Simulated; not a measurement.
Values are calculated unless marked as measured or tabulated.
All-electron atom: Cm V in [Xe] 4f14 5d10 5f6 6s1 6p6 6f1 (not the ground configuration). Level of theory: scalar-relativistic Kohn-Sham, LDA (Slater exchange, Perdew-Wang correlation), spin-unpolarised, spherical densities, finite nucleus; Fermi nuclear charge, rms radius 5.8153 fm (a radial shooting solver on a logarithmic mesh with Libxc functionals).

Normalised radial functions P(r) = r R(r), r in bohr:

r	5p	6s	6f
0.002579	0.0290	0.1298	0.0000
0.003523	0.0468	0.1421	0.0000
0.004852	0.0754	0.1461	0.0000
0.006682	0.1190	0.1344	0.0000
0.009129	0.1802	0.0997	0.0000
0.01257	0.2628	0.0339	0.0001
0.01731	0.3556	-0.0605	0.0004
0.02384	0.4264	-0.1613	0.0011
0.03257	0.4143	-0.2164	0.0032
0.04485	0.2417	-0.1616	0.0085
0.06177	-0.1165	0.0330	0.0211
0.08439	-0.4969	0.2541	0.0456
0.1162	-0.5576	0.2673	0.0867
0.16	-0.0168	-0.0693	0.1350
0.2204	0.7245	-0.4099	0.1573
0.3011	0.7037	-0.1940	0.1088
0.4146	-0.3532	0.4388	-0.0280
0.571	-1.3530	0.5151	-0.1936
0.7801	-1.2929	-0.2668	-0.2730
1.074	-0.6084	-1.0039	-0.1929
1.479	-0.1439	-0.9324	0.0388
2.037	-0.0153	-0.4296	0.3373
2.783	-0.0006	-0.1027	0.5564
3.833	0.0000	-0.0103	0.5645
5.279	0.0000	-0.0003	0.3403
7.211	0.0000	0.0000	0.1067
9.931	0.0000	0.0000	0.0131

5p: eigenvalue -297.15 eV, 3 radial nodes at r = 0.0564, 0.161, 0.379 bohr, <r> = 0.691 bohr, 90 % of the charge inside 0.982 bohr. 6s: eigenvalue -102.33 eV, 5 radial nodes at r = 0.0142, 0.0591, 0.152, 0.333, 0.714 bohr, <r> = 1.31 bohr, 90 % of the charge inside 1.84 bohr. 6f: eigenvalue -18.485 eV, 2 radial nodes at r = 0.393, 1.41 bohr, <r> = 3.66 bohr, 90 % of the charge inside 5.28 bohr.

Time and hardware: the run behind this needed 0.19 s of wall time on one thread (processor not recorded).
